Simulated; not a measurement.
Reaction (isomerisation): `BCC(Cl)Cl` → `CCB(Cl)Cl`

Gas-phase electronic energies from the program, PBE0-D4/def2-TZVP geometries. CCSD(T)/CBS adds triple-zeta CCSD(T) − MP2 to the extrapolated MP2 energy (def2 sets, frozen cores). This one scheme is used for every species. DFT in def2-TZVPP. B3LYP here is the variant with VWN-RPA as its local correlation; programs differ in this. One conformer a species, not always the lowest.

`BCC(Cl)Cl`:

```xyz
10

B     0.794    0.100   -1.281
C    -0.433   -0.165   -0.359
C    -0.222    0.125    1.103
Cl    0.997   -0.985    1.774
Cl   -1.733    0.007    2.034
H     0.777   -0.303   -2.406
H     1.722    0.756   -0.907
H    -0.843   -1.171   -0.489
H    -1.220    0.508   -0.743
H     0.161    1.129    1.274
```

`CCB(Cl)Cl`:

```xyz
10

C     0.917    0.135   -0.860
C     0.125    0.378    0.416
B    -1.159   -0.472    0.642
Cl   -1.709   -1.670   -0.508
Cl   -2.114   -0.244    2.095
H     0.309    0.326   -1.747
H     1.263   -0.898   -0.922
H     1.793    0.785   -0.909
H    -0.181    1.430    0.492
H     0.757    0.230    1.303
```

```csv
level,ΔE (kcal/mol),difference from CCSD(T)/CBS
PBE-D4,-75.0,-0.4
BLYP-D4,-73.0,1.6
B3LYP-D4,-74.3,0.3
r2SCANh-D4,-77.1,-2.5
CAM-B3LYP-D4,-74.8,-0.2
ωB97M-V,-75.2,-0.6
B2PLYP,-75.4,-0.8
revPBE,-74.7,-0.1
BHLYP,-75.5,-0.9
LC-ωPBE,-76.3,-1.7
HF/def2-SVP,-81.1,-6.5
MP2/def2-SVP,-83.6,-9.0
CCSD(T)/def2-SVP,-82.0,-7.4
SCS-MP2/def2-TZVPP,-74.8,-0.2
SCS-MP2/def2-QZVPP,-74.3,0.3
CCSD/CBS(def2),-74.7,-0.1
CCSD(T)/CBS,-74.6,0
```

Largest T1 diagnostic among the species: 0.010.

Leaving LDA and LC-ωPBE aside and taking each functional with its dispersion term where it has one, the values, not all of them listed here, spread over 5.8 kcal/mol, from B97M-V to BLYP-D4. LDA lies −1.3 kcal/mol from PBE without D4. In def2-TZVPP, CCSD(T) changes the Hartree–Fock value by −1.0 kcal/mol (the triples alone add +0.1 kcal/mol) and MP2 changes it by −2.4 kcal/mol. At CCSD(T), def2-SVP lies −7.4 kcal/mol from the extrapolated value and def2-TZVPP −0.9 kcal/mol.

CCSD(T)/CBS has its own doubt, a few kJ/mol and more with outer-core shells, so smaller differences from it don't rank the levels.

Wall-clock times of runs on species here (10 atoms): BLYP-D4/def2-TZVPP single point (2 runs), 2 to 2.4 s each; PBE0-D4/def2-TZVPP single point (2 runs), 3.2 to 3.3 s each; B3LYP-D4/def2-TZVPP single point (2 runs), 4.8 to 5.5 s each; B97M-V/def2-TZVPP single point (2 runs), 8.5 to 11 s each; MP2/def2-QZVPP single point, 21 s; PBE0-D4/def2-TZVP vibrational analysis (2 runs), 2.4 min each. They ran on 4 threads of Arm Neoverse V1. The hosts were shared, and the program was a development build.
